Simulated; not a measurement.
# Al7As7H20 nanodot (charge 0, multiplicity 1)

Calculation: PBE0-D3(BJ)/def2-SVP // PBE-D3(BJ)/def2-SVP run with an electronic-structure code.

- HOMO: -6.99 eV
- dipole moment: 6.24 D
- LUMO: -1.49 eV
- HOMO–LUMO gap: 5.51 eV
- vertical ionisation energy (Delta-SCF): 8.16 eV
- total energy: -17355.4098 Ha

```xyz
34

As    -2.0918     0.1337     0.9465
Al    -0.4951    -1.5949     1.7963
Al    -1.2636     2.1928    -0.1376
As     1.0579    -2.0351    -0.1111
As     0.0899     1.2993    -1.9990
Al     1.9304    -0.3600    -1.7301
Al    -3.8836    -0.6516    -0.6839
As    -2.2170    -1.8698    -2.1306
Al    -0.9787    -3.3943    -0.6127
Al    -0.5756    -0.6074    -3.4811
As     1.0863     0.0938     3.1374
As     0.4962     3.2873     1.3066
Al     2.4296     1.9810     2.2324
As     3.3106     0.9622     0.1365
H     -2.8104     0.6616     2.1863
H     -0.6871    -2.5158     3.0871
H     -2.3540     3.2890    -0.5301
H      2.1963    -2.9011     0.4078
H      0.6331     2.4309    -2.8616
H      3.1853    -0.5457    -2.6980
H     -4.4312     0.6639    -1.4204
H     -4.8292    -1.7321     0.0279
H     -2.9474    -2.7744    -3.1164
H     -0.8792    -4.9585    -0.9131
H     -1.6159    -2.9465     0.8674
H      0.8829    -1.3485    -3.1331
H     -0.8761    -0.3186    -5.0212
H      0.4576     0.6735     4.4080
H      2.1422    -0.7422     3.8636
H     -0.1797     4.0145     2.4655
H      1.0069     4.5252     0.5759
H      3.4053     2.8250     3.1749
H      4.5227     0.1781     0.6492
H      4.1248     2.0984    -0.4890
```
Charge 0, spin multiplicity 1.
